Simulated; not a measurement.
Species: U84+. Configuration: [He] 2s2 2p4 (the NIST ground configuration).

All-electron calculation, Dirac Kohn-Sham, PBE, spin-unpolarised, spherical densities, point nucleus; open shells are shared between the two j in proportion to 2j + 1. Program: a radial shooting solver on a logarithmic mesh with Libxc functionals.

Energy parts (Ry):
total: -32426.0497
kinetic: 42717.2573
electron-nucleus: -76333.6723
Hartree: 1498.1815
exchange-correlation: -307.8162

Orbitals (lengths in bohr, moments of r in powers of bohr; r(max) is where P^2 peaks):
orbital,occ.,eigenvalue (Ry),r(max)
1s1/2,2,-9240.923,0.008102
2s1/2,2,-2247.690,0.04789
2p1/2,1.33333,-2207.990,0.03404
2p3/2,2.66667,-1910.287,0.04269

The highest occupied level is 2p3/2 at -25991 eV. The density falls to 0.001 e/bohr^3 at r = 0.25 bohr. For comparison, the ionisation energy in NIST's Atomic Spectra Database is 26150 eV (theoretical). In exact Kohn-Sham theory the highest level is minus the ionisation energy; the functional's error, spin-orbit coupling or QED terms that a run lacks, the filling of open shells and the uncertainty of a tabulated value can all part the two.

Beside tabulated values, note that spin-unpolarised runs miss the spin-polarisation part of the exchange energy of open shells.

Timing: the run behind this took 0.03 s of wall time on one thread (processor not recorded).
